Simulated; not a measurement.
The gradient vanishes at this geometry of Cd(OH)2 (point group C2h).

```xyz
5

Cd     0.0000     0.0000     0.0000
O      1.9800     0.0000    -0.0412
H      2.3297     0.0000     0.8669
O     -1.9800     0.0000     0.0412
H     -2.3296     0.0000    -0.8669
```
Charge 0, spin multiplicity 1.

Q: Minimum or saddle, according to PBE/def2-TZVP with def2 ECPs, restricted as run?

A: First-order saddle, 158i cm⁻¹. Modes (cm⁻¹): 158i, 138, 144, 512, 610, 806 (the lowest ones). The lowest imaginary mode moves mainly H3, H5. Stepping along it and relaxing lowers the energy by 0.46 kcal/mol: the bonds are kept, in a shape that is bent, 174° (that point against this one: another conformation or arrangement), and the point group is then C2 (minimum).
